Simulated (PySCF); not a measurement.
A series of related compounds: `InChI=1S/C4H11OPS/c1-3-6(5)4-7-2/h6H,3-4H2,1-2H3`; SMILES CC[P@H](=O)c1ccncc1, C7H10NOP; `InChI=1S/C3H9O2P/c1-2-6(5)3-4/h4,6H,2-3H2,1H3`; `CC[P@H](=O)CC(F)(F)F`, C4H8F3OP; `O=[P@@H]([C@@H](CC)C)CC`, C6H15OP; `FC(CC[P@@H](CC)=O)(F)F`, C5H10F3OP; SMILES CC[P@H](=O)CCCO, C5H13O2P; SMILES C1(F)=CC=CC=C1[P@H](CC)=O, C8H10FOP.

PySCF 2.14.0 with density-fitted response routines calculation with GFN2-xTB structure and shieldings: GIAO PBE0/pcSseg-1; relativity neglected, rapidly exchanging positions averaged, a single conformation, isolated molecule.

Scale: 31P (σ = 318.38 ppm) vs H3PO4 (reference shieldings calculated alike).

Problem. How does the 31P shift change along the series?

Solution. 
```csv
compound,change,δ (ppm),HOMO–LUMO gap (eV)
CC[P@H](=O)CSC,CH2CF3 replaced by CH2SCH3,0.5,7.18
CC[P@H](=O)c1ccncc1,CH2CF3 replaced by 4-pyridyl,-11.0,6.12
CC[P@H](=O)CO,CH2CF3 replaced by CH2OH,8.5,8.52
CC[P@H](=O)CC(F)(F)F,base,-10.4,8.90
CC[C@@H](C)[P@H](=O)CC,CH2CF3 replaced by sBu,4.1,8.59
CC[P@@H](=O)CCC(F)(F)F,CH2CF3 replaced by CH2CH2CF3,-0.8,8.90
CC[P@H](=O)CCCO,CH2CF3 replaced by C3H6OH,1.7,8.32
CC[P@H](=O)c1ccccc1F,CH2CF3 replaced by 2-FC6H4,-14.7,6.51
```

Timing: 8 timed runs behind this (PBE0/pcSseg-1 NMR shielding; inputs of 15 to 23 atoms) took 14 s to 2.3 min of wall time each (median 70 s), on one thread of various Arm Neoverse and Intel Xeon processors (where recorded). Some hosts were shared with other jobs.
